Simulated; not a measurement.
**Molecular dynamics of FGaH4O2Se**

Input:

```yaml
crystal:
  periodic: [false, false, false]
  atoms:
    - { symbol: Ga, position_ang: [-0.284182, -0.067432, -0.36403] }
    - { symbol: F, position_ang: [1.487413, -0.787522, -0.305071] }
    - { symbol: O, position_ang: [-0.565038, 0.804482, -1.869826] }
    - { symbol: O, position_ang: [-1.450526, -1.194585, 0.32583] }
    - { symbol: H, position_ang: [1.655831, -0.014885, 0.652814] }
    - { symbol: Se, position_ang: [0.882109, 1.198608, 1.540988] }
    - { symbol: H, position_ang: [0.138326, 1.171307, -2.379531] }
    - { symbol: H, position_ang: [-2.224211, -1.416599, -0.16736] }
    - { symbol: H, position_ang: [0.360379, 0.306627, 2.566188] }
basis:
  gaussian: { orbitals: def2-SVP }
hamiltonian:
  xc: hf
md:
  timestep: 0.5
  n_steps: 200
  ensemble: nve
  temperature: 300.0
  initial_velocities: maxwell_boltzmann
  seed: 10679
```

Launched with:

```bash
$ dft run input.yaml --threads 2 --pin off --max-ram 3072MiB --backend cpu --events-out ev --progress --plain --runs-dir out
```

It starts at the highest image of a converged band, a first-order saddle point between two minima.

Output, in part (one step line in 7, the closing report, with atoms numbered from 0):

```
md step     0: t =     0.00 fs  T =   300.0 K  F+E_penalty+E_count = -124462.62228835 eV  E_kin = 0.271446 eV  conserved = -124462.35084235 eV  (36 SCF iters)
md step     7: t =     3.50 fs  T =   272.3 K  F+E_penalty+E_count = -124462.59687672 eV  E_kin = 0.246421 eV  conserved = -124462.35045612 eV  (35 SCF iters)
md step    14: t =     7.00 fs  T =   385.5 K  F+E_penalty+E_count = -124462.69877088 eV  E_kin = 0.348814 eV  conserved = -124462.34995708 eV  (35 SCF iters)
md step    21: t =    10.50 fs  T =   490.7 K  F+E_penalty+E_count = -124462.79412719 eV  E_kin = 0.443986 eV  conserved = -124462.35014082 eV  (35 SCF iters)
md step    28: t =    14.00 fs  T =   728.4 K  F+E_penalty+E_count = -124463.01033834 eV  E_kin = 0.659106 eV  conserved = -124462.35123254 eV  (35 SCF iters)
md step    35: t =    17.50 fs  T =   620.6 K  F+E_penalty+E_count = -124462.91042386 eV  E_kin = 0.561568 eV  conserved = -124462.34885633 eV  (36 SCF iters)
md step    42: t =    21.00 fs  T =   823.8 K  F+E_penalty+E_count = -124463.09582694 eV  E_kin = 0.745359 eV  conserved = -124462.35046796 eV  (36 SCF iters)
md step    49: t =    24.50 fs  T =   733.6 K  F+E_penalty+E_count = -124463.01313539 eV  E_kin = 0.663787 eV  conserved = -124462.34934806 eV  (34 SCF iters)
md step    56: t =    28.00 fs  T =   830.6 K  F+E_penalty+E_count = -124463.10344003 eV  E_kin = 0.751525 eV  conserved = -124462.35191478 eV  (35 SCF iters)
md step    63: t =    31.50 fs  T =   626.5 K  F+E_penalty+E_count = -124462.91689883 eV  E_kin = 0.566833 eV  conserved = -124462.35006613 eV  (35 SCF iters)
md step    70: t =    35.00 fs  T =   827.4 K  F+E_penalty+E_count = -124463.10101477 eV  E_kin = 0.748681 eV  conserved = -124462.35233368 eV  (34 SCF iters)
md step    77: t =    38.50 fs  T =   753.9 K  F+E_penalty+E_count = -124463.03164573 eV  E_kin = 0.682171 eV  conserved = -124462.34947455 eV  (34 SCF iters)
md step    84: t =    42.00 fs  T =   903.4 K  F+E_penalty+E_count = -124463.16757679 eV  E_kin = 0.817388 eV  conserved = -124462.35018924 eV  (34 SCF iters)
md step    91: t =    45.50 fs  T =   854.6 K  F+E_penalty+E_count = -124463.12236729 eV  E_kin = 0.773240 eV  conserved = -124462.34912705 eV  (28 SCF iters)
md step    98: t =    49.00 fs  T =  1009.5 K  F+E_penalty+E_count = -124463.26388258 eV  E_kin = 0.913429 eV  conserved = -124462.35045370 eV  (34 SCF iters)
md step   105: t =    52.50 fs  T =   971.0 K  F+E_penalty+E_count = -124463.22924107 eV  E_kin = 0.878543 eV  conserved = -124462.35069771 eV  (33 SCF iters)
md step   112: t =    56.00 fs  T =   800.1 K  F+E_penalty+E_count = -124463.07396551 eV  E_kin = 0.723968 eV  conserved = -124462.34999748 eV  (34 SCF iters)
md step   119: t =    59.50 fs  T =   850.7 K  F+E_penalty+E_count = -124463.12036361 eV  E_kin = 0.769694 eV  conserved = -124462.35066969 eV  (35 SCF iters)
md step   126: t =    63.00 fs  T =   867.9 K  F+E_penalty+E_count = -124463.13589913 eV  E_kin = 0.785276 eV  conserved = -124462.35062287 eV  (35 SCF iters)
md step   133: t =    66.50 fs  T =  1012.6 K  F+E_penalty+E_count = -124463.26843198 eV  E_kin = 0.916210 eV  conserved = -124462.35222205 eV  (34 SCF iters)
md step   140: t =    70.00 fs  T =   855.3 K  F+E_penalty+E_count = -124463.12344495 eV  E_kin = 0.773914 eV  conserved = -124462.34953067 eV  (35 SCF iters)
md step   147: t =    73.50 fs  T =  1001.5 K  F+E_penalty+E_count = -124463.25686701 eV  E_kin = 0.906151 eV  conserved = -124462.35071627 eV  (34 SCF iters)
md step   154: t =    77.00 fs  T =   822.0 K  F+E_penalty+E_count = -124463.09197442 eV  E_kin = 0.743775 eV  conserved = -124462.34819944 eV  (34 SCF iters)
md step   161: t =    80.50 fs  T =   938.6 K  F+E_penalty+E_count = -124463.19974092 eV  E_kin = 0.849225 eV  conserved = -124462.35051601 eV  (36 SCF iters)
md step   168: t =    84.00 fs  T =   724.8 K  F+E_penalty+E_count = -124463.00487286 eV  E_kin = 0.655798 eV  conserved = -124462.34907480 eV  (34 SCF iters)
md step   175: t =    87.50 fs  T =   920.2 K  F+E_penalty+E_count = -124463.18466798 eV  E_kin = 0.832650 eV  conserved = -124462.35201760 eV  (34 SCF iters)
md step   182: t =    91.00 fs  T =   817.0 K  F+E_penalty+E_count = -124463.08945805 eV  E_kin = 0.739222 eV  conserved = -124462.35023637 eV  (35 SCF iters)
md step   189: t =    94.50 fs  T =   857.8 K  F+E_penalty+E_count = -124463.12729748 eV  E_kin = 0.776178 eV  conserved = -124462.35111938 eV  (34 SCF iters)
md step   196: t =    98.00 fs  T =   775.0 K  F+E_penalty+E_count = -124463.05165105 eV  E_kin = 0.701241 eV  conserved = -124462.35041018 eV  (34 SCF iters)
md step   200: t =   100.00 fs  T =   881.8 K  F+E_penalty+E_count = -124463.14871754 eV  E_kin = 0.797897 eV  conserved = -124462.35082101 eV  (35 SCF iters)
Total energy: -124463.14871754 eV, -4573.9363512175 hartree
Atom 0 at    -0.164075    -0.350421    -0.582490 Å, force     0.947501    -0.989553    -0.061119 eV/Å
Atom 1 at     1.280803    -1.306721    -1.039077 Å, force    -1.284797     0.966690     0.344851 eV/Å
Atom 2 at    -0.648296     1.140442    -1.392477 Å, force     1.241532     1.127076    -1.292249 eV/Å
Atom 3 at    -1.392598    -1.064423     0.452699 Å, force    -0.552379     0.093267     0.222486 eV/Å
Atom 4 at    -0.417103     1.197275     2.483301 Å, force     0.498264     0.092458    -0.341283 eV/Å
Atom 5 at     0.861253     1.423938     1.774200 Å, force    -0.656311     0.150838    -0.363205 eV/Å
Atom 6 at    -0.064347     1.636719    -1.996627 Å, force    -1.054902    -1.038665     1.023767 eV/Å
Atom 7 at    -2.185451    -0.571658     0.657331 Å, force     0.610678    -0.353925    -0.287858 eV/Å
Atom 8 at     0.219607     2.092438     0.612117 Å, force     0.250414    -0.048186     0.754610 eV/Å
Dipole moment:    -0.219842     0.731519     0.135944 e Å
```

All steps were run. The conserved energy stayed within 0.31 meV per atom of its start (net change 0.0023 meV per atom), so the integration is sound. The kinetic energy rose, since the run started high on the potential surface and went downhill. It ends in pieces (FGaH2O2 + H2Se), so much of that is their flight and rotation, not heat. A run of 0.1 ps of so small a system gives no equilibrium averages. The orbitals stay closed-shell, which can raise the energy where a bond breaks towards radicals; this wasn't checked here.

Between its relaxed ends the band would form F2–H5 and break Ga1–F2, H5–Se6. These pairs go: F2–H5 1.24 → 4.64 Å, Ga1–F2 1.91 → 1.79 Å, H5–Se6 1.69 → 1.48 Å. In the last frame they stand as before the step (other bonds may differ from the relaxed reactants and products). Also parted: Ga1–Se6 2.57 → 3.12 Å. It ends as FGaH2O2 + H2Se. Pairs count as bonded within 1.25 times the sum of covalent radii (0.12 Å more for H–H).

Last frame:

```xyz
9
Properties=species:S:1:pos:R:3
Ga -0.164 -0.350 -0.583
F 1.281 -1.307 -1.039
O -0.648 1.140 -1.393
O -1.393 -1.064 0.453
H -0.417 1.197 2.483
Se 0.861 1.424 1.774
H -0.064 1.637 -1.997
H -2.186 -0.572 0.657
H 0.220 2.092 0.612
```

The run took 8 min on 2 threads of Arm Neoverse V2 (shared host), peak memory 0.33 GiB.
